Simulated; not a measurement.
Basis sets compared for WCp(NO)2(CN) (C6H5N3O2W). Charge 0, multiplicity 1. Geometry r2SCAN-D4/def2-SVP. The program on 2 threads of AMD EPYC 7R13 on a shared host and a share (18 GiB) of an NVIDIA H100 80GB HBM3; times are rough, and most runs start from earlier orbitals.

```xyz
17

W     0.018    0.428    0.664
C    -0.676   -1.514   -0.572
C     0.711   -1.339   -0.846
C     0.887   -0.101   -1.520
C    -0.403    0.506   -1.665
C    -1.368   -0.368   -1.080
H    -1.125   -2.368   -0.065
H     1.508   -2.022   -0.550
H     1.836    0.314   -1.862
H    -0.613    1.459   -2.153
H    -2.445   -0.200   -1.042
N    -1.307    0.633    1.925
O    -2.248    0.729    2.615
N     0.610    2.159    0.876
O     0.956    3.277    0.859
C     1.428   -0.499    1.901
N     2.231   -1.093    2.515
```

In the def2 sets W takes a core potential; there is no spin–orbit coupling. Single mean-field runs in def2-TZVP are fitted with def2-universal-jkfit. The restricted singlet is unstable towards broken spin symmetry in Hartree–Fock (as tested in another run); at PBE-D4/def2-SVP, PBE0-D4/def2-SVP, PBE0-D4/def2-TZVP this wasn't settled.

```json
{"level": "PBE-D4/def2-SVP", "functions": "211", "energy (Eh)": "-612.5042", "HOMO (eV)": "-5.77", "LUMO (eV)": "-4.17", "wall time": "7 s"}
{"level": "PBE0-D4/def2-SVP", "functions": "211", "energy (Eh)": "-612.4078", "HOMO (eV)": "-6.92", "LUMO (eV)": "-3.43", "wall time": "12 s"}
```

Problem. Estimate the rows for PBE-D4/def2-TZVP (with forces), PBE0-D4/def2-TZVP (with forces).

Solution. 
```csv
level,functions,energy (Eh),HOMO (eV),LUMO (eV),wall time
PBE-D4/def2-TZVP (with forces),411,-613.1392,-5.83,-4.22,2.8 s
PBE0-D4/def2-TZVP (with forces),411,-613.0454,-6.91,-3.41,3 s
```
